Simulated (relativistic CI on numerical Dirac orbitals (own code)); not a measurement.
# Slater and spin-orbit integrals, No LV

Calculated at this level of theory: Dirac-Coulomb-Breit CI, separate exchange-only KLI orbitals for each configuration, model QED, unscaled Slater integrals (own radial code, finite nucleus).

Slater integrals F^k, G^k are unscaled and averaged over j, outside the closed core [Ar] 3d10; ζ comes from projecting the Hamiltonian with its Breit term on Σ l·s of the shell.

- 4s2 4p6 4d10 4f2: F^2(4f,4f) = 418960, F^4(4f,4f) = 275430, F^6(4f,4f) = 202210, ζ(4f) = 62747 cm⁻¹; <r>(4f) = 0.2553, <r^2>(4f) = 0.07379 (bohr units).
- 4s2 4p6 4d9 4f3: ζ(4d) = 290380, F^2(4f,4f) = 418390, F^4(4f,4f) = 275030, F^6(4f,4f) = 201910, F^2(4d,4f) = 362970, F^4(4d,4f) = 235160, G^1(4d,4f) = 357280, G^3(4d,4f) = 250650, G^5(4d,4f) = 185470, ζ(4f) = 62369 cm⁻¹; <r>(4d) = 0.2773, <r^2>(4d) = 0.08814, <r>(4f) = 0.2556, <r^2>(4f) = 0.07397 (bohr units).
- 4s2 4p5 4d10 4f3: ζ(4p) = 2.6135e+06, F^2(4f,4f) = 418370, F^4(4f,4f) = 275020, F^6(4f,4f) = 201900, F^2(4p,4f) = 370100, G^2(4p,4f) = 287010, G^4(4p,4f) = 212140, ζ(4f) = 62208 cm⁻¹; <r>(4p) = 0.2735, <r^2>(4p) = 0.08525, <r>(4f) = 0.2556, <r^2>(4f) = 0.07397 (bohr units).

Averages of the first 10 configurations, taken without configuration mixing, which lowers the lowest level and can move excited configurations by several eV; other configurations of the list can lie among them:

```csv
Configuration,Parity,States,Average energy above the lowest level (eV)
4s2 4p6 4d10 4f2,even,91,36.1
4s2 4p6 4d9 4f3,odd,3640,444.1
4s2 4p5 4d10 4f3,even,2184,974.0
4s2 4p6 4d10 4f 5s,odd,28,630.2
4s2 4p6 4d10 4f 5p,even,84,855.5
4s 4p6 4d10 4f3,odd,728,1502.1
4s2 4p6 4d10 5s2,even,1,1242.8
4s2 4p6 4d9 4f2 5s,even,1820,1033.4
4s2 4p6 4d10 4f 5d,odd,140,1084.8
4s2 4p6 4d10 5s 5p,odd,12,1463.6
```

Time and hardware: the calculation behind this took 1.4 s of wall time on one thread (processor not recorded).
